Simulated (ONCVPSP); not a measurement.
Building the ONCV potential for Au (PBEsol, scalar-relativistic).

ONCVPSP 4.0.1 was run on this input:

```
# ATOM AND REFERENCE CONFIGURATION
# atsym  z   nc   nv     iexc    psfile
  Au 79.00   10    4  -116133      upf
#
#   n    l    f
    1    0    2.00
    2    0    2.00
    2    1    6.00
    3    0    2.00
    3    1    6.00
    3    2   10.00
    4    0    2.00
    4    1    6.00
    4    2   10.00
    4    3   14.00
    5    0    2.00
    5    1    6.00
    5    2    9.00
    6    0    2.00
#
# PSEUDOPOTENTIAL AND OPTIMIZATION
# lmax
    2
#
#   l,   rc,      ep,       ncon, nbas, qcut
    0    1.40    0.00    3    8    7.20
    1    1.85    0.00    4    9    7.40
    2    1.40    0.00    4    8   11.30
#
# LOCAL POTENTIAL
# lloc, lpopt,  rc(5),   dvloc0
    2    5    1.40    0.00
#
# VANDERBILT-KLEINMAN-BYLANDER PROJECTORs
# l, nproj, debl
    0    2    3.40
    1    2    3.80
    2    0    1.20
#
# MODEL CORE CHARGE
# icmod, fcfact, rcfact
    3    2.00    1.20
#
# LOG DERIVATIVE ANALYSIS
# epsh1, epsh2, depsh
   -6.00    5.00    0.04
#
# OUTPUT GRID
# rlmax, drl
    6.00    0.01
#
# TEST CONFIGURATIONS
# ncnf
    4
# nvcnf
#   n    l    f
    4
    5    0    2.00
    5    1    6.00
    5    2   10.00
    6    0    1.00
#
    4
    5    0    2.00
    5    1    6.00
    5    2   10.00
    6    0    0.00
#
    4
    5    0    2.00
    5    1    6.00
    5    2    9.00
    6    0    0.00
#
    4
    5    0    2.00
    5    1    6.00
    5    2    8.00
    6    0    0.00
#
```

Command:

```bash
oncvpsp.x < Au.dat > Au.out
```

Resulting log (shortened: citation, most of the input echo, consistency checks and plot data are left out):

```
ONCVPSP  (Optimized Norm-Conservinng Vanderbilt PSeudopotential)
scalar-relativistic version 4.0.1

#   n    l    f        energy (Ha)
    1    0    2.00    -2.9679884E+03
    2    0    2.00    -5.2376747E+02
    2    1    6.00    -4.5280300E+02
    3    0    2.00    -1.2370049E+02
    3    1    6.00    -1.0312248E+02
    3    2   10.00    -8.1150825E+01
    4    0    2.00    -2.6923432E+01
    4    1    6.00    -2.0176610E+01
    4    2   10.00    -1.2082816E+01
    4    3   14.00    -3.0952614E+00
    5    0    2.00    -4.0921547E+00
    5    1    6.00    -2.2987215E+00
    5    2    9.00    -3.2972256E-01
    6    0    2.00    -2.4663633E-01

Reference configufation results
  iterations    26
  all-electron total energy (Ha)   -1.90065520D+04

Begin loop to  construct optimized pseudo wave functions
and semi-local pseudopoentials for all angular momenta

Calculating optimized projector #   1

 for l=   0

    Fraction of norm inside rc  0.932072
    Optimizing pswf for qcut=   7.21 a_B^-1,  ecut=  25.99 Ha
    Residual kinetic energy error=  1.09D-04 Ha

    Energy error per electron        Cutoff
         Ha          eV             Ha
         0.01000     0.27211       16.76
         0.00100     0.02721       21.74
         0.00010     0.00272       27.49
         0.00001     0.00027      125.41

Calculating optimized projector #   2

 for l=   0

    Fraction of norm inside rc  0.052941
    Optimizing pswf for qcut=   7.21 a_B^-1,  ecut=  25.99 Ha
    Residual kinetic energy error=  8.53D-05 Ha

    Energy error per electron        Cutoff
         Ha          eV             Ha
         0.01000     0.27211       14.01
         0.00100     0.02721       20.88
         0.00010     0.00272       26.09
         0.00001     0.00027       74.93

   Wellstate for l =  1  n =  7
     eigenvalue =   1.5013
     asymptotic potential =   2.0013
     half-point radius =  3.6844

Calculating optimized projector #   1

 for l=   1

    Fraction of norm inside rc  0.967217
    Optimizing pswf for qcut=   7.40 a_B^-1,  ecut=  27.37 Ha
    Residual kinetic energy error=  2.34D-08 Ha

    Energy error per electron        Cutoff
         Ha          eV             Ha
         0.01000     0.27211       12.85
         0.00100     0.02721       16.29
         0.00010     0.00272       19.25
         0.00001     0.00027       21.75

Calculating optimized projector #   2

 for l=   1

    Fraction of norm inside rc  0.141139
    Optimizing pswf for qcut=   7.40 a_B^-1,  ecut=  27.37 Ha
    Residual kinetic energy error=  3.08D-06 Ha

    Energy error per electron        Cutoff
         Ha          eV             Ha
         0.01000     0.27211       11.11
         0.00100     0.02721       14.22
         0.00010     0.00272       16.71
         0.00001     0.00027       23.51

Calculating optimized projector #   1

 for l=   2

    Fraction of norm inside rc  0.476914
    Optimizing pswf for qcut=  11.29 a_B^-1,  ecut=  63.75 Ha
    Residual kinetic energy error=  2.45D-08 Ha

    Energy error per electron        Cutoff
         Ha          eV             Ha
         0.01000     0.27211       15.55
         0.00100     0.02721       22.47
         0.00010     0.00272       41.35
         0.00001     0.00027       49.54

Construct Vanderbilt / Kleinmman-Bylander projectors

B matrix Hermiticity error, ll=   0
   1   2    7.1092E-04

  Orthonormal projector coefficients  4.1011E+00 -7.2425E-01

B matrix Hermiticity error, ll=   1
   1   2   -6.2338E-04

  Orthonormal projector coefficients -1.3105E+01  1.5188E+00

Model core correction analysis
  based on d2Exc/dn_idn_j

d2excae - all-electron derivatives

   -2.918330D-02   -2.522310D-02   -1.314490D-02   -1.704312D-03
   -2.522316D-02   -2.460634D-02   -1.595742D-02   -2.444560D-03
   -1.314499D-02   -1.595748D-02   -1.718587D-02   -9.484048D-03
   -1.704313D-03   -2.444479D-03   -9.482874D-03   -2.392278D-02

d2excps - pseudofunction derivatives with no core correction

   -4.793116D-02   -3.568088D-02   -1.605887D-02   -3.383552D-03
   -3.568191D-02   -3.174535D-02   -1.824932D-02   -3.313923D-03
   -1.605916D-02   -1.824948D-02   -1.841571D-02   -9.670372D-03
   -3.384283D-03   -3.313888D-03   -9.669194D-03   -2.407244D-02

rms 2nd derivative error    6.410179E-03

rmatch, rhocmatch    0.7917   19.8759

Teter function model core charge with specified parameters

d2excps - pseudofunction derivatives with core correction

   -3.674627D-02   -3.035664D-02   -1.484889D-02   -2.415369D-03
   -3.035682D-02   -2.830800D-02   -1.737010D-02   -2.898871D-03
   -1.484906D-02   -1.737019D-02   -1.818773D-02   -9.585125D-03
   -2.415405D-03   -2.898804D-03   -9.583946D-03   -2.398582D-02

rms 2nd derivative error    2.913970E-03

Pseudoatom total energy -137.617871

Diagnostic tests using Vanderbilt-Kleinman-Bylander pseudopotentials
  1 or more projectors used as specified by nproj input data

   l    rcore       rmatch      e in        delta e   norm test  slope test

   0   1.4060062   1.4486956  -4.0921547   0.0000738   1.0004764   1.0004812
   0   1.4060062   1.4486956  -0.2466363   0.0000116   1.0000601   1.0000402

   1   1.8513748   1.9075865  -2.2987215  -0.0000605   1.0039081   1.0038831
   1   1.8513748   1.9075865   1.5012785   0.0002742   1.0038762   1.0038762

   2   1.4060062   1.4486956  -0.3297226  -0.0000002   1.0000023   1.0000103

 Testing for bound ghosts
   n   l    E NL Schr. Eq   E Basis Diag.   E Cutoff

   1   0       -4.092081       -4.092152    133.74
   2   0       -0.246625       -0.161386    133.74

   2   1       -2.298782       -2.298782    116.05

 Testing for highly-localized positive-energy ghosts
       l    <radius>/rc     E Basis Diag.   E Cutoff

       1        0.374271       -0.824108    116.05  WARNING - GHOST(+)

Test configuration 0

   n   l     f        eae           eps        diff
   1   0  2.0000-2967.98839326
   2   0  2.0000 -523.76746596
   2   1  6.0000 -452.80299876
   3   0  2.0000 -123.70048777
   3   1  6.0000 -103.12247984
   3   2 10.0000  -81.15082468
   4   0  2.0000  -26.92343164
   4   1  6.0000  -20.17660959
   4   2 10.0000  -12.08281643
   4   3 14.0000   -3.09526138
   5   0  2.0000   -4.09215467   -4.09208083    7.38D-05
   5   1  6.0000   -2.29872150   -2.29878200   -6.05D-05
   5   2  9.0000   -0.32972256   -0.32972278   -2.19D-07
   6   0  2.0000   -0.24663633   -0.24662469    1.16D-05

    Total energies and differences
      AE_ref= -1.90065520D+04  AE_tst= -1.90065520D+04  dif=  0.00D+00
      PS_ref= -1.37617871D+02  PS_tst= -1.37617871D+02  dif= -1.25D-12
      PSP excitation error=  1.25D-12

Test configuration 1

   n   l     f        eae           eps        diff
   1   0  2.0000-2967.87929313
   2   0  2.0000 -523.65389639
   2   1  6.0000 -452.68954439
   3   0  2.0000 -123.58814889
   3   1  6.0000 -103.01015261
   3   2 10.0000  -81.03805884
   4   0  2.0000  -26.81181353
   4   1  6.0000  -20.06497950
   4   2 10.0000  -11.97105379
   4   3 14.0000   -2.98376205
   5   0  2.0000   -3.98500307   -3.98628986   -1.29D-03
   5   1  6.0000   -2.19778891   -2.19808531   -2.96D-04
   5   2 10.0000   -0.25363718   -0.25364810   -1.09D-05
   6   0  1.0000   -0.21316589   -0.21326512   -9.92D-05

    Total energies and differences
      AE_ref= -1.90065520D+04  AE_tst= -1.90066135D+04  dif= -6.15D-02
      PS_ref= -1.37617871D+02  PS_tst= -1.37679171D+02  dif= -6.13D-02
      PSP excitation error= -1.65D-04

Test configuration 2

   n   l     f        eae           eps        diff
   1   0  2.0000-2968.19186770
   2   0  2.0000 -523.96352820
   2   1  6.0000 -452.99923747
   3   0  2.0000 -123.89856650
   3   1  6.0000 -103.32057636
   3   2 10.0000  -81.34820191
   4   0  2.0000  -27.12275875
   4   1  6.0000  -20.37592034
   4   2 10.0000  -12.28190891
   4   3 14.0000   -3.29472662
   5   0  2.0000   -4.29779288   -4.30033291   -2.54D-03
   5   1  6.0000   -2.51251097   -2.51318542   -6.74D-04
   5   2 10.0000   -0.56436091   -0.56441306   -5.21D-05

    Total energies and differences
      AE_ref= -1.90065520D+04  AE_tst= -1.90062666D+04  dif=  2.85D-01
      PS_ref= -1.37617871D+02  PS_tst= -1.37331958D+02  dif=  2.86D-01
      PSP excitation error= -4.79D-04

Test configuration 3

   n   l     f        eae           eps        diff
   1   0  2.0000-2968.67960484
   2   0  2.0000 -524.45262004
   2   1  6.0000 -453.48829451
   3   0  2.0000 -124.38663604
   3   1  6.0000 -103.80863860
   3   2 10.0000  -81.83650116
   4   0  2.0000  -27.61023358
   4   1  6.0000  -20.86335774
   4   2 10.0000  -12.76933960
   4   3 14.0000   -3.78179931
   5   0  2.0000   -4.78016823   -4.78283097   -2.66D-03
   5   1  6.0000   -2.98853861   -2.98944873   -9.10D-04
   5   2  9.0000   -1.00563950   -1.00557945    6.01D-05

    Total energies and differences
      AE_ref= -1.90065520D+04  AE_tst= -1.90054861D+04  dif=  1.07D+00
      PS_ref= -1.37617871D+02  PS_tst= -1.36551349D+02  dif=  1.07D+00
      PSP excitation error= -5.94D-04

Test configuration 4

   n   l     f        eae           eps        diff
   1   0  2.0000-2969.23033793
   2   0  2.0000 -525.00515045
   2   1  6.0000 -454.04082582
   3   0  2.0000 -124.93669936
   3   1  6.0000 -104.35869064
   3   2 10.0000  -82.38703151
   4   0  2.0000  -28.15866384
   4   1  6.0000  -21.41165217
   4   2 10.0000  -13.31753002
   4   3 14.0000   -4.32919148
   5   0  2.0000   -5.31829178   -5.32125289   -2.96D-03
   5   1  6.0000   -3.51711138   -3.51855548   -1.44D-03
   5   2  8.0000   -1.49416441   -1.49395175    2.13D-04

    Total energies and differences
      AE_ref= -1.90065520D+04  AE_tst= -1.90042400D+04  dif=  2.31D+00
      PS_ref= -1.37617871D+02  PS_tst= -1.35305123D+02  dif=  2.31D+00
      PSP excitation error= -7.40D-04
```

Note: ghosts flagged at negative energy: p at -22.4 eV; no localised positive-energy state flagged. A true bound ghost makes a file unfit for plane-wave use.

The run took about 4.5 s on one core of a shared server CPU.
